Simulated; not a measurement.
Constitutional and geometric isomers with formula CH6O2Si. Isolated molecules, 0 K electronic values unless said otherwise. One relaxed conformer stands for each flexible species; it need not be the lowest. Strings in code marks are SMILES.

Quantity: electronic energy of isomers of CH6O2Si relative to `C[SiH](O)O` (O–Si–O–H torsion 118°, O–Si–O–H torsion -51°), in kcal/mol.

A: `OC(O)[SiH3]` (H–O–C–Si torsion 176°, Si–C–O–H torsion 58°)
B: `OCO[SiH3]` (H–O–C–O torsion -66°, O–C–O–Si torsion -57°)
C: `OC[SiH2]O`

Q: Rank these by electronic energy of isomers of CH6O2Si relative to `C[SiH](O)O` (O–Si–O–H torsion 118°, O–Si–O–H torsion -51°) (lowest first), as frozen-core CCSD(T)/cc-pVTZ // B3LYP-D3(BJ)/def2-TZVP gives it.

A: C (54.3 kcal/mol), B (60.4 kcal/mol), A (86.8 kcal/mol)
